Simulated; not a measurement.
## A barrier at the coupled-cluster level

Start structure (CH8ClNSi, closed shell), relaxed at PBE0-D4/def2-TZVP:

Si1  (-1.339, -0.837, 0.988)
Cl2  (-0.450, -2.572, 0.279)
H3  (-2.260, -1.269, 2.060)
H4  (-2.033, -0.243, -0.173)
N5  (-0.267, 0.315, 1.632)
H6  (1.056, -0.338, -1.432)
C7  (1.168, 0.721, -1.664)
H8  (0.158, 0.165, 2.533)
H9  (0.344, 0.830, 1.019)
H10  (1.923, 1.163, -1.013)
H11  (1.485, 0.832, -2.701)
H12  (0.215, 1.232, -1.528)
(Å)

The step: SiNH₄Cl ([NH2][SiH2][Cl]) + CH₄ → CH₇NSi ([CH3][SiH2][NH2]) + HCl; bonds formed: Si1–C7, Cl2–H6; bonds broken: Si1–Cl2, H6–C7. Computed with an electronic-structure code (basis: def2-TZVPP and def2-QZVPP); correlated methods freeze the cores. Extrapolation: Hartree–Fock as exp(−7.88 √X), correlation as X^−2.97. Energies below are by CCSD(T) at an estimated basis limit (MP2 extrapolated from triple and quadruple zeta, plus CCSD(T) − MP2 in triple zeta).

(1) What are the electronic barrier and the energy of the step, from the start structure to the end structure? (An estimate is asked for; the value comes from the calculation.)

T1 diagnostic: at most 0.011.

Answers

(1) The calculation gives: Barrier 60.72 kcal/mol; step energy 26.83 kcal/mol (uphill); reverse barrier, their difference, 33.88 kcal/mol. Barrier and step energy count from the start structure, the reverse barrier from the end structure.

The saddle point: One imaginary mode of 529i cm⁻¹.
| pair | start (Å) | saddle (Å) | end (Å) |
| --- | --- | --- | --- |
| Si1–C7 | 3.97 | 2.12 | 1.86 |
| Cl2–H6 | 3.19 | 1.74 | 1.29 |
| Si1–Cl2 | 2.07 | 2.68 | 3.74 |
| H6–C7 | 1.09 | 1.26 | 3.40 |

Zero-point energy (harmonic, PBE0-D4): ZPE is 56.99 kcal/mol at the start and 55.68 kcal/mol at the saddle, so the barrier goes from 60.72 to 59.41 kcal/mol.

Labels in which every atom is bracketed show which atoms are joined, not bond orders.

For scale, one of the runs: CCSD(T)/def2-TZVPP, 258 basis functions, launched by `dft run in.yaml --threads 4 --pin off --events-out ev --progress --plain --max-ram 9574MiB`. Time: 100 s of wall clock on 4 CPU threads of an Arm Neoverse V2; the host was shared. Peak host memory: 5.7 GiB.
